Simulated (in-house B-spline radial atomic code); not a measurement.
Ionisation energies along the 42-electron series, configuration [Kr] 4d6, as differences of self-consistent energies. Dirac energy differences include first-order Breit, QED and recoil terms. NIST's values go from ground level to ground level; the uncertainty of those that are theory runs from under 0.1 % in few-electron ions to several per cent in heavy many-electron ones. Computed with a radial B-spline atomic code at the basis-set limit: Dirac-Hartree-Fock, average of the configuration, finite nuclei.

```json
{"ion": "Ta31+", "configuration after": "[Kr] 4d5", "ionisation energy (eV)": "1268.6", "IE/(q+1)² (eV)": "1.2389", "Breit and QED recoil part (eV)": "-0.57069", "tabulated value (eV)": "1262", "tabulated kind": "tabulated theory", "computed minus tabulated (eV)": "6.6"}
{"ion": "W32+", "configuration after": "[Kr] 4d5", "ionisation energy (eV)": "?", "IE/(q+1)² (eV)": "?", "Breit and QED recoil part (eV)": "?", "tabulated value (eV)": "?", "tabulated kind": "semi-empirical", "computed minus tabulated (eV)": "?"}
{"ion": "Re33+", "configuration after": "[Kr] 4d5", "ionisation energy (eV)": "1409.2", "IE/(q+1)² (eV)": "1.219", "Breit and QED recoil part (eV)": "-0.67386", "tabulated value (eV)": "1402", "tabulated kind": "tabulated theory", "computed minus tabulated (eV)": "7.2"}
{"ion": "Os34+", "configuration after": "[Kr] 4d5", "ionisation energy (eV)": "?", "IE/(q+1)² (eV)": "?", "Breit and QED recoil part (eV)": "?", "tabulated value (eV)": "?", "tabulated kind": "tabulated theory", "computed minus tabulated (eV)": "?"}
{"ion": "Ir35+", "configuration after": "[Kr] 4d5", "ionisation energy (eV)": "1556.8", "IE/(q+1)² (eV)": "1.2013", "Breit and QED recoil part (eV)": "-0.78787", "tabulated value (eV)": "1548", "tabulated kind": "tabulated theory", "computed minus tabulated (eV)": "8.8"}
{"ion": "Pt36+", "configuration after": "[Kr] 4d5", "ionisation energy (eV)": "1633.3", "IE/(q+1)² (eV)": "1.1931", "Breit and QED recoil part (eV)": "-0.84911", "tabulated value (eV)": "1624", "tabulated kind": "tabulated theory", "computed minus tabulated (eV)": "9.3"}
{"ion": "Au37+", "configuration after": "[Kr] 4d5", "ionisation energy (eV)": "1711.5", "IE/(q+1)² (eV)": "1.1853", "Breit and QED recoil part (eV)": "-0.91326", "tabulated value (eV)": "1702", "tabulated kind": "tabulated theory", "computed minus tabulated (eV)": "9.5"}
{"ion": "Hg38+", "configuration after": "[Kr] 4d5", "ionisation energy (eV)": "1791.5", "IE/(q+1)² (eV)": "1.1778", "Breit and QED recoil part (eV)": "-0.98037", "tabulated value (eV)": "1780", "tabulated kind": "tabulated theory", "computed minus tabulated (eV)": "11.5"}
{"ion": "Tl39+", "configuration after": "[Kr] 4d5", "ionisation energy (eV)": "1873.2", "IE/(q+1)² (eV)": "1.1708", "Breit and QED recoil part (eV)": "-1.0505", "tabulated value (eV)": "1862", "tabulated kind": "tabulated theory", "computed minus tabulated (eV)": "11.2"}
{"ion": "Pb40+", "configuration after": "[Kr] 4d5", "ionisation energy (eV)": "?", "IE/(q+1)² (eV)": "?", "Breit and QED recoil part (eV)": "?", "tabulated value (eV)": "?", "tabulated kind": "tabulated theory", "computed minus tabulated (eV)": "?"}
{"ion": "Bi41+", "configuration after": "[Kr] 4d5", "ionisation energy (eV)": "2042.0", "IE/(q+1)² (eV)": "1.1576", "Breit and QED recoil part (eV)": "-1.2002", "tabulated value (eV)": "2029", "tabulated kind": "tabulated theory", "computed minus tabulated (eV)": "13.0"}
{"ion": "Po42+", "configuration after": "[Kr] 4d5", "ionisation energy (eV)": "2129.1", "IE/(q+1)² (eV)": "1.1515", "Breit and QED recoil part (eV)": "-1.2799", "tabulated value (eV)": "2115", "tabulated kind": "tabulated theory", "computed minus tabulated (eV)": "14.1"}
```

(1) Fill in the row of W32+.

(2) Fill in the row of Os34+.

(3) Fill in the row of Pb40+.

Where a p, d or f electron is removed, the computed value is a mean over both j, so part of the spin-orbit splitting enters the gap to the tabulated one, beside averaging over terms, missing correlation and the tabulated value's own uncertainty.

Results:

(1) ionisation energy (eV): 1338.0; IE/(q+1)² (eV): 1.2287; Breit and QED recoil part (eV): -0.62095; tabulated value (eV): 1335.1; computed minus tabulated (eV): 2.9.

(2) ionisation energy (eV): 1482.1; IE/(q+1)² (eV): 1.2099; Breit and QED recoil part (eV): -0.72947; tabulated value (eV): 1474; computed minus tabulated (eV): 8.1.

(3) ionisation energy (eV): 1956.7; IE/(q+1)² (eV): 1.164; Breit and QED recoil part (eV): -1.1238; tabulated value (eV): 1945; computed minus tabulated (eV): 11.7.

Timing: 24 timed runs behind this needed 0.33 to 1.8 s of wall time each (median 0.7 s), on one thread (processor not recorded).
